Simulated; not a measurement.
Consider the formal hydrolysis of the Al–C bond: `F[SiH2][CH2][AlH2]` + H₂O → `[OH][AlH2]` + `C[SiH2]F`.

Computed with an electronic-structure code on PBE0-D4/def2-TZVP structures; ΔE is electronic, products minus reactants. CCSD(T)/CBS is the MP2 limit (def2-TZVPP, def2-QZVPP) plus CCSD(T) − MP2 in def2-TZVPP, frozen cores. This one scheme is used for every species. DFT in def2-TZVPP. Each species was taken in one conformer, which may not be the lowest.

```csv
species,PBE0-D4 energy (Eh)
`F[SiH2][CH2][AlH2]`,-673.23189
H₂O,-76.38097
`[OH][AlH2]`,-319.33720
`C[SiH2]F`,-430.32162
```

Task: Work out ΔE.

Result: ΔE = (-319.33720) + (-430.32162) − (-673.23189) − (-76.38097) = -0.04596 Eh = -120.7 kJ/mol. CCSD(T)/CBS gives -125.5 kJ/mol.

Largest T1 diagnostic among the species: 0.012.

Leaving LDA and LC-ωPBE aside and taking each functional with its dispersion term where it has one, the values, not all of them listed here, spread over 17.3 kJ/mol, from B2PLYP to revPBE-D4. In def2-TZVPP, CCSD(T) changes the Hartree–Fock value by +15.1 kJ/mol (the triples alone add +2.2 kJ/mol) and MP2 changes it by +13.3 kJ/mol. At CCSD(T), def2-SVP lies −8.6 kJ/mol from the extrapolated value and def2-TZVPP −2.6 kJ/mol.

Wall-clock times of runs on species here (3 to 10 atoms): revPBE-D4/def2-TZVPP single point (4 runs), 0.2 to 3.1 s each; PBE0-D4/def2-TZVP vibrational analysis (4 runs), 0.8 s to 2.9 min each. They ran on 2 threads of AMD EPYC 7R13 or Arm Neoverse V1 (where recorded). Some hosts were shared, and the program was a development build.
